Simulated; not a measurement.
trans-PtI2(PMe2H)2 (C4H14I2P2Pt) was relaxed with r2SCAN-D4 (def2-SVP) in these states: charge +1 doublet, neutral singlet, neutral triplet. The geometries follow in no particular order.

In the def2 sets I, Pt take a core potential; there is no spin–orbit coupling.

A:

```csv
atom,x (Å),y (Å),z (Å)
Pt1,-0.085,-0.180,-0.006
I2,2.630,0.323,0.352
P3,-0.437,-0.297,2.295
C4,0.408,-1.683,3.140
C5,0.035,1.189,3.245
H6,-1.793,-0.484,2.680
H7,0.066,-2.639,2.718
H8,0.218,-1.668,4.224
H9,1.488,-1.585,2.949
H10,1.109,1.370,3.081
H11,-0.524,2.051,2.852
H12,-0.170,1.060,4.318
I13,-1.390,2.265,-0.269
P14,0.101,-0.406,-2.317
C15,-1.487,-0.573,-3.213
C16,0.983,0.943,-3.176
H17,0.817,-1.557,-2.746
H18,-2.026,-1.459,-2.849
H19,-1.329,-0.655,-4.299
H20,-2.094,0.319,-2.991
H21,0.445,1.882,-2.978
H22,1.995,1.028,-2.752
H23,1.040,0.757,-4.259
```

B:

Cartesian coordinates in Å:
```
Pt 0.016 -0.029 -0.010
I 1.548 0.248 2.146
P -1.448 -1.323 1.227
C -0.751 -2.866 1.917
C -2.242 -0.474 2.637
H -2.563 -1.796 0.486
H -0.359 -3.481 1.094
H -1.516 -3.432 2.470
H 0.083 -2.602 2.585
H -1.454 -0.134 3.326
H -2.786 0.406 2.265
H -2.940 -1.146 3.161
I -1.531 -0.280 -2.157
P 1.473 1.279 -1.242
C 2.194 0.503 -2.731
C 0.779 2.872 -1.811
H 2.626 1.686 -0.521
H 2.727 -0.412 -2.437
H 2.891 1.191 -3.235
H 1.375 0.227 -3.412
H -0.090 2.661 -2.452
H 0.439 3.446 -0.937
H 1.529 3.455 -2.368
```

C:

```xyz
23

Pt    0.012   -0.025    0.000
I    -0.453   -0.217   -2.547
P     2.109    0.967   -0.480
C     3.263   -0.090   -1.410
C     2.010    2.563   -1.349
H     2.820    1.275    0.706
H     3.418   -1.034   -0.868
H     4.229    0.424   -1.530
H     2.839   -0.314   -2.400
H     1.547    2.416   -2.336
H     1.392    3.262   -0.766
H     3.018    2.986   -1.475
I     0.466    0.192    2.547
P    -2.089   -1.006    0.481
C    -2.027   -2.551    1.443
C    -3.262    0.108    1.316
H    -2.768   -1.379   -0.705
H    -1.390   -3.283    0.924
H    -3.041   -2.964    1.553
H    -1.601   -2.349    2.436
H    -2.859    0.393    2.299
H    -3.401    1.017    0.712
H    -4.232   -0.394    1.448
```

**Question.** Judge from the bond lengths which geometry belongs to which state (an estimate).

**Answer.** A is the neutral triplet (Pt1–I13 2.784 Å, Pt1–I2 2.784 Å, Pt1–P3 2.330 Å); B is the neutral singlet (Pt1–I13 2.659 Å, Pt1–I2 2.659 Å, Pt1–P3 2.313 Å); C is the charge +1 doublet (Pt1–I13 2.596 Å, Pt1–I2 2.596 Å, Pt1–P3 2.368 Å).

The name describes the singlet; other states may take another shape.

Time and hardware: 3 timed runs behind this (r2SCAN-D4/def2-SVP relaxation; inputs of 23 atoms) needed 28 s to 3.2 min of wall time each, on 6 threads of Intel Xeon at 2.7 GHz. Launch command: `dft run in.yaml --threads 6 --pin off --events-out ev --progress --plain --max-ram 7833MiB`. The hosts were shared, so the times are rough. The program was a development build.
